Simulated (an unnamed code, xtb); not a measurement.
**Relative energy of two isomers of C5H3F2N**

Structure a is `Fc1ccc(F)nc1`, a singlet and structure b is `Fc1cncc(F)c1`, a singlet. Both are isolated molecules in the gas phase, relaxed with B3LYP-D3(BJ)/def2-SVP.

Energies in hartree; the thermal terms are from GFN2-xTB frequencies at re-optimised GFN2-xTB minima (ideal gas, soft modes damped towards free rotors, one conformer each, 298.15 K, 1 atm) and include the zero-point energy:

```
                              a           b
E, CCSD(T)/def2-SVP  −445.282764  −445.273204
    E, MP2/def2-SVP  −445.210782  −445.201103
  E, MP2/def2-TZVPP  −446.035669  −446.026209
  zero-point energy     0.069628     0.069490
       H(298 K) − E     0.076649     0.076543
       G(298 K) − E     0.039343     0.039816
```

Correct the CCSD(T) difference for the basis set by the MP2 change, then work out ΔE, ΔE₀, ΔH and ΔG for a → b in kcal/mol (1 Eh = 627.51 kcal/mol) and the equilibrium ratio [b]/[a].

1. Differences b − a: CCSD(T) +0.009560, MP2 in the small set +0.009679, MP2 in the large set +0.009460 Eh.
2. ΔE = +0.009560 + (+0.009460 − (+0.009679)) = +0.009341 Eh = +5.86 kcal/mol.
3. ΔE₀ = ΔE + ΔZPE = +0.009341 + (−0.000138) Eh = +5.77 kcal/mol.
4. ΔH = ΔE + (−0.000106) Eh = +5.80 kcal/mol.
5. ΔG = ΔE + (+0.000473) Eh = +6.16 kcal/mol, so ΔS = (ΔH − ΔG)/T = −5.1 J/(mol K).
6. kT = 0.9442 mEh, so K = [b]/[a] = exp(−ΔG/kT) = exp(−10.39) ≈ 3.1 × 10^−5.

Structure a is favoured at this temperature. An error of 1 kcal/mol in ΔG would change K by a factor of 5.4. Mirror images and further conformers aren't counted.

As drawn, both hold the same kinds of bond in the same numbers.

Other levels gave ΔE = +2.7 (GFN2-xTB); +3.1 (HF/STO-3G, GFN2-xTB geometries); +6.5 (r2SCAN-D4/def2-SVP, GFN2-xTB geometries); +5.9 (B3LYP-D3(BJ)/def2-SVP); +6.9 (HF/def2-SVP); +6.1 (MP2/def2-SVP); +6.0 (CCSD(T)/def2-SVP) kcal/mol. The correlated steps freeze 8 core orbitals. Programs: unnamed code, xtb 6.7.1.

Wall times with 11 atoms in the input: unnamed code (10 runs), 0.29 to 50 s each. They ran on 2 threads of Arm Neoverse V1. The hosts were shared with other jobs. The unnamed code was a development build.
